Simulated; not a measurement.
Program: an electronic-structure code. Geometries: PBE0-D4/def2-TZVP. ΔE: electronic, gas phase. CCSD(T)/CBS is the MP2 limit (def2-TZVPP, def2-QZVPP) plus CCSD(T) − MP2 in def2-TZVPP, frozen cores. Functionals use def2-TZVPP. B3LYP here is the variant with VWN-RPA as its local correlation; programs differ in this. One conformer a species, not always the lowest.

Reaction (formal exchange of groups at the Si–N bond): `BN([SiH3])[SiH2]C` + `CC(N)F` → `C[SiH2]C(N)F` + `BN(C)[SiH3]`

```
             level  ΔE (kJ/mol)  difference from CCSD(T)/CBS
            PBE-D4        108.2                        -17.6
         r2SCAN-D4        121.7                         -4.1
           PBE0-D4        118.0                         -7.8
          B3LYP-D4        117.5                         -8.3
           ωB97X-V        120.2                         -5.6
           ωB97M-V        122.3                         -3.5
            B2PLYP        121.3                         -4.5
               PBE        106.7                        -19.1
            r2SCAN        121.2                         -4.6
              PBE0        116.5                         -9.3
             B3LYP        115.0                        -10.8
     HF/def2-TZVPP        136.6                         10.8
    MP2/def2-TZVPP        129.9                          4.1
SCS-MP2/def2-TZVPP        128.0                          2.2
   CCSD/def2-TZVPP        126.9                          1.1
CCSD(T)/def2-TZVPP        125.0                         -0.8
     HF/def2-QZVPP        137.5                         11.7
    MP2/def2-QZVPP        130.6                          4.8
SCS-MP2/def2-QZVPP        128.8                          3.0
      HF/CBS(def2)        137.7                         11.9
     MP2/CBS(def2)        130.6                          4.8
    CCSD/CBS(def2)        127.6                          1.8
       CCSD(T)/CBS        125.8                            0
```

Largest T1 diagnostic among the species: 0.012.

In def2-TZVPP, CCSD(T) changes the Hartree–Fock value by −11.6 kJ/mol (the triples alone add −1.8 kJ/mol) and MP2 changes it by −6.7 kJ/mol. From PBE to PBE0 (25 % exact exchange), in def2-TZVPP and without D4, ΔE moves by +9.8 kJ/mol.

CCSD(T)/CBS has its own doubt, a few kJ/mol and more with outer-core shells, so smaller differences from it don't rank the levels.

Wall times of runs on species here (10 to 15 atoms): PBE-D4/def2-TZVPP single point (4 runs), 2.6 to 4.5 s each on 2 to 4 threads, plus one NVIDIA H100 GPU for one of the runs; r2SCAN-D4/def2-TZVPP single point (4 runs), 3.9 to 9 s each on 2 to 4 threads, plus one NVIDIA H100 GPU for one of the runs; MP2/def2-QZVPP single point (4 runs), 3.6 to 41 s each on 2 to 4 threads, plus one NVIDIA H100 GPU for one of the runs; CCSD(T)/def2-TZVPP single point (4 runs), 5.5 s to 11 min each on 2 to 4 threads, plus one NVIDIA H100 GPU for one of the runs. They ran on AMD EPYC 7R13 or Arm Neoverse V2 (where recorded). Some hosts and some GPUs were shared with other jobs. The program was a development build.
